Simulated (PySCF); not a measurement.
C4H12NSi (SMILES C[N][Si](C)(C)C), doublet, at a GFN2-xTB geometry; PySCF with CCSD(T)/STO-3G.

Input for PySCF:
```python
from pyscf import gto, scf, cc

mol = gto.Mole()
mol.atom = '''
    C     2.43824436   -0.04691022    0.62869756
    N     1.17068679   -0.60309348    0.42829805
    Si   -0.31001768    0.00913400   -0.08062784
    C    -0.44260366    1.86672221   -0.51881030
    C    -1.57877983   -0.40211404    1.29992099
    C    -0.84282855   -1.03397779   -1.60142623
    H     2.51482593    1.02535883    0.41460128
    H     3.16357004   -0.58734969    0.00757761
    H     2.74248209   -0.22581731    1.66763635
    H    -1.44260936    2.14979158   -0.83411788
    H     0.23929465    2.12288038   -1.32519738
    H    -0.18214287    2.48471289    0.33623948
    H    -1.41006731    0.21397465    2.17517087
    H    -2.58818281   -0.22859577    0.94491189
    H    -1.48903406   -1.44096047    1.59137729
    H    -0.23303027   -0.79659095   -2.46507262
    H    -0.73371291   -2.08945456   -1.38633192
    H    -1.88014707   -0.83649216   -1.84638366
'''
mol.basis = 'sto-3g'
mol.spin = 1
mol.verbose = 4
mol.build()

mf = scf.UHF(mol)
mf.kernel()

mycc = cc.CCSD(mf)
mycc.kernel()
et = mycc.ccsd_t()
print('E(CCSD(T)) = %.10f' % (mycc.e_tot + et))
mf.analyze()
```

It wrote (shortened):

```
PySCF version 2.14.0

[INPUT] verbose = 4
[INPUT] num. atoms = 18
[INPUT] num. electrons = 57
[INPUT] charge = 0
[INPUT] spin (= nelec alpha-beta = 2S) = 1
[INPUT] symmetry False subgroup None
[INPUT] Mole.unit = angstrom
[INPUT] Symbol           X                Y                Z      unit          X                Y                Z       unit  Magmom
[...]
nuclear repulsion = 310.833835442903
number of shells = 32
number of NR pGTOs = 138
number of NR cGTOs = 46
basis = sto-3g
ecp = {}

******** <class 'pyscf.scf.uhf.UHF'> ********
method = UHF
initial guess = minao
damping factor = 0
level_shift factor = 0
DIIS = <class 'pyscf.scf.diis.CDIIS'>
diis_start_cycle = 1
diis_space = 8
diis_damp = 0
SCF conv_tol = 1e-09
SCF conv_tol_grad = None
SCF max_cycles = 50
direct_scf = True
direct_scf_tol = 1e-13
number electrons alpha = 29  beta = 28
Set gradient conv threshold to 3.16228e-05
init E= -496.374247801093

cycle= 1 E= -495.865801937873  delta_E= 0.508  |g|= 0.318  |ddm|= 3.43
cycle= 2 E= -495.966988317752  delta_E= -0.101  |g|= 0.122  |ddm|= 0.551
cycle= 3 E= -495.9806687495  delta_E= -0.0137  |g|= 0.0384  |ddm|= 0.207
cycle= 4 E= -495.983208684855  delta_E= -0.00254  |g|= 0.00894  |ddm|= 0.0962
cycle= 5 E= -495.983331534767  delta_E= -0.000123  |g|= 0.00406  |ddm|= 0.0202
cycle= 6 E= -495.983362780663  delta_E= -3.12e-05  |g|= 0.00166  |ddm|= 0.0132
cycle= 7 E= -495.983368854293  delta_E= -6.07e-06  |g|= 0.000502  |ddm|= 0.00729
cycle= 8 E= -495.983369394633  delta_E= -5.4e-07  |g|= 0.000194  |ddm|= 0.00206
cycle= 9 E= -495.983369473605  delta_E= -7.9e-08  |g|= 8.82e-05  |ddm|= 0.000698
cycle= 10 E= -495.983369490522  delta_E= -1.69e-08  |g|= 2.98e-05  |ddm|= 0.000341
cycle= 11 E= -495.983369492395  delta_E= -1.87e-09  |g|= 1.18e-05  |ddm|= 0.000108
cycle= 12 E= -495.983369492714  delta_E= -3.19e-10  |g|= 3.09e-06  |ddm|= 5.69e-05
Extra cycle  E= -495.983369492727  delta_E= -1.35e-11  |g|= 1.92e-06  |ddm|= 6.7e-06
converged SCF energy = -495.983369492727  <S^2> = 0.7597656  2S+1 = 2.0097419

******** <class 'pyscf.cc.uccsd.UCCSD'> ********
CC2 = 0
CCSD nocc = (np.int64(29), np.int64(28)), nmo = (46, 46)
max_cycle = 50
direct = 0
conv_tol = 1e-07
conv_tol_normt = 1e-06
diis_space = 6
diis_start_cycle = 0
diis_start_energy_diff = 1e+09
Init t2, MP2 energy = -0.275215160444103
Init E_corr(UCCSD) = -0.275215160447735
cycle = 1  E_corr(UCCSD) = -0.333729860506193  dE = -0.0585147001  norm(t1,t2) = 0.093001
[...]
E(UCCSD) = -496.3477345185336  E_corr = -0.3643650258061291
E(CCSD(T)) = -496.3509099352
Total Energy =                        -495.983369492727434
[...]
spin_pop of  5 C 2pz       0.01848
spin_pop of  6 H 1s        0.00370
spin_pop of  7 H 1s        0.04507
spin_pop of  8 H 1s        0.04507
spin_pop of  9 H 1s       -0.00065
spin_pop of  10 H 1s       -0.00004
spin_pop of  11 H 1s       -0.00004
spin_pop of  12 H 1s       -0.00262
spin_pop of  13 H 1s       -0.00154
spin_pop of  14 H 1s       -0.00218
spin_pop of  15 H 1s       -0.00262
spin_pop of  16 H 1s       -0.00218
spin_pop of  17 H 1s       -0.00154
 ** Mulliken Spin Density (per atom)  **
spin density of  0 C =     -0.10675
spin density of  1 N =      1.03844
spin density of  2 Si =     -0.09028
spin density of  3 C =     -0.00481
spin density of  4 C =      0.04149
spin density of  5 C =      0.04149
spin density of  6 H =      0.00370
spin density of  7 H =      0.04507
spin density of  8 H =      0.04507
spin density of  9 H =     -0.00065
spin density of  10 H =     -0.00004
spin density of  11 H =     -0.00004
spin density of  12 H =     -0.00262
spin density of  13 H =     -0.00154
spin density of  14 H =     -0.00218
spin density of  15 H =     -0.00262
spin density of  16 H =     -0.00218
spin density of  17 H =     -0.00154
 ** Mulliken pop alpha/beta on meta-lowdin orthogonal AOs **
 ** Mulliken pop       alpha | beta **
In total            29.00000 | 28.00000
 ** Mulliken atomic charges   ( Nelec_alpha | Nelec_beta ) **
charge of  0C =     -0.04291  (     2.96808      3.07483 )
charge of  1N =     -0.31757  (     4.17801      3.13957 )
charge of  2Si =      0.81222  (     6.54875      6.63903 )
charge of  3C =     -0.27769  (     3.13644      3.14125 )
charge of  4C =     -0.27112  (     3.15630      3.11481 )
charge of  5C =     -0.27112  (     3.15630      3.11481 )
charge of  6H =      0.01535  (     0.49417      0.49047 )
charge of  7H =      0.04420  (     0.50043      0.45537 )
charge of  8H =      0.04420  (     0.50043      0.45537 )
charge of  9H =      0.03289  (     0.48323      0.48388 )
charge of  10H =      0.02715  (     0.48641      0.48644 )
charge of  11H =      0.02715  (     0.48641      0.48644 )
charge of  12H =      0.02635  (     0.48551      0.48813 )
charge of  13H =      0.02882  (     0.48482      0.48636 )
charge of  14H =      0.03345  (     0.48218      0.48437 )
charge of  15H =      0.02635  (     0.48551      0.48813 )
charge of  16H =      0.03345  (     0.48218      0.48437 )
charge of  17H =      0.02882  (     0.48482      0.48636 )
Dipole moment(X, Y, Z, Debye):  0.33118,  1.17192, -0.17122
```
